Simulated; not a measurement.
Results of a calculation; reference values are marked as such.
All-electron atom: Am XCIV in [He] (the NIST ground configuration).

Code: a radial shooting solver on a logarithmic mesh with Libxc functionals. Model: scalar-relativistic Kohn-Sham, r2SCAN, spin-polarised, spherical densities, finite nucleus; meta-GGA in the generalised Kohn-Sham scheme; Fermi nuclear charge, rms radius 5.9048 fm.

Energy parts (eV):
total: -282940.95
kinetic: 389014.70
electron-nucleus: -673949.08
Hartree: 4046.03
exchange-correlation: -2052.60

Orbitals (lengths in bohr, moments of r in powers of bohr; <r^-3> diverges for s and p1/2):
\begin{tabular}{lrrrrrr}
orbital & occ. & eigenvalue (eV) & <r^-3> & <r^2> & <r> & <1/r> \\ \hline
1s & 2 & -139795.1 & - & 0.0002363 & 0.01295 & 130.4 \\
2s & 0 & -35558.83 & - & 0.003265 & 0.05238 & 32.26 \\
2p & 0 & -31521.01 & 62260 & 0.002859 & 0.04840 & 26.52 \\
\end{tabular}

The highest occupied level is 1s at -139795 eV. For comparison, the ionisation energy in NIST's Atomic Spectra Database is 139770 eV (theoretical). In exact Kohn-Sham theory the highest level is minus the ionisation energy; the functional's error, spin-orbit coupling or QED terms that a run lacks, the filling of open shells and the uncertainty of a tabulated value can all part the two. Summed over all electrons, <r^2> = 0.0004727 bohr^2, which gives a Langevin (diamagnetic) susceptibility term of -0.000374 x 10^-6 cm^3/mol. The electron density at the nucleus is 7.292e+06 e/bohr^3 (large components only).

Beside tabulated values, note that scalar-relativistic runs lack spin-orbit coupling.

Cost: the run behind this took 0.05 s (wall time) on one thread (processor not recorded).
